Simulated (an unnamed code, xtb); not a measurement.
## Relative energy of two structures of CH7BOS

Structure X: a singlet given by its coordinates. Structure Y: `C[OH+][BH2-]S`, a singlet. Both are isolated molecules in the gas phase, relaxed with PBE0-D3(BJ)/def2-SVP; the shapes shown needn't be the lowest conformers.

X (Å):

```xyz
11

C     1.0733    1.9623    1.4379
B     1.1108    0.1419   -0.8008
O    -0.0601   -0.9809   -0.2367
S     2.0543    0.5986    0.7398
H     1.0283    2.8020    0.7302
H     0.0479    1.6561    1.6944
H     1.5686    2.3007    2.3584
H     1.7889   -0.5286   -1.5449
H     0.4283    1.0240   -1.2844
H    -0.8868   -0.5056   -0.0749
H     0.3224   -1.1585    0.6453
```

Close contacts (Å): C1–S4 1.82, B2–O3 1.72, B2–S4 1.86, C1–H5 1.10, C1–H6 1.10, C1–H7 1.10, B2–H8 1.21, B2–H9 1.22, O3–H10 0.97, O3–H11 0.98.

Y (Å):

```yaml
atoms:
  - { symbol: C, position_ang: [1.3942, 2.0959, -0.0961] }
  - { symbol: B, position_ang: [-0.0640, 0.0888, 0.8603] }
  - { symbol: O, position_ang: [1.0316, 0.7240, -0.2190] }
  - { symbol: S, position_ang: [0.6405, -1.6257, 1.1697] }
  - { symbol: H, position_ang: [2.1071, 2.3541, -0.8908] }
  - { symbol: H, position_ang: [0.4748, 2.6788, -0.2249] }
  - { symbol: H, position_ang: [1.8201, 2.3033, 0.8968] }
  - { symbol: H, position_ang: [1.7855, 0.1156, -0.0988] }
  - { symbol: H, position_ang: [-1.1314, 0.1484, 0.2910] }
  - { symbol: H, position_ang: [0.0670, 0.7693, 1.8613] }
  - { symbol: H, position_ang: [0.1179, -2.2613, 0.0983] }
```

**Question.** Which of the two would you expect CCSD(T)/def2-SVP + ΔMP2/def2-TZVPP electronic energies to favour?

**Answer.** Structure X; the calculation gives E(Y) − E(X) = +0.222 eV.

How the difference moves with the method:

| level | geometry | E(Y) − E(X) (eV) | departure from the last row (eV) | job, with rough time for the two |
| --- | --- | --- | --- | --- |
| GFN2-xTB | GFN2-xTB | −0.116 | −0.338 | optimisation |
| HF/STO-3G | GFN2-xTB | −0.059 | −0.281 | single point, 0.24 s |
| r2SCAN-D4/def2-SVP | GFN2-xTB | +0.108 | −0.114 | single point, 3.3 s |
| PBE0-D3(BJ)/def2-SVP | PBE0-D3(BJ)/def2-SVP | +0.170 | −0.053 | optimisation, 58 s |
| HF/def2-SVP | PBE0-D3(BJ)/def2-SVP | −0.001 | −0.223 | part of the CCSD(T) run |
| MP2/def2-SVP | PBE0-D3(BJ)/def2-SVP | +0.174 | −0.048 | part of the CCSD(T) run |
| CCSD(T)/def2-SVP | PBE0-D3(BJ)/def2-SVP | +0.111 | −0.112 | single point |
| CCSD(T)/def2-SVP + ΔMP2/def2-TZVPP | PBE0-D3(BJ)/def2-SVP | +0.222 |  | single point, 19 s |

GFN2-xTB, HF/STO-3G put the two in the other order. HF/def2-SVP finds them nearly level. The largest departure from CCSD(T)/def2-SVP + ΔMP2/def2-TZVPP is that of GFN2-xTB, 0.338 eV. The last row adds to CCSD(T) the change of the MP2 difference between the two basis sets, here +0.112 eV.

With harmonic frequencies from PBE0-D3(BJ)/def2-SVP (ideal gas, rigid rotor, one conformer each, 298.15 K, 1 atm): on the last row, ΔE + ΔZPE = +0.214, ΔH = +0.202, ΔG = +0.224 eV.

The correlated steps freeze 8 core orbitals. Programs: unnamed code, xtb 6.7.1; the last row on 2 threads of Arm Neoverse V1 on a shared host.
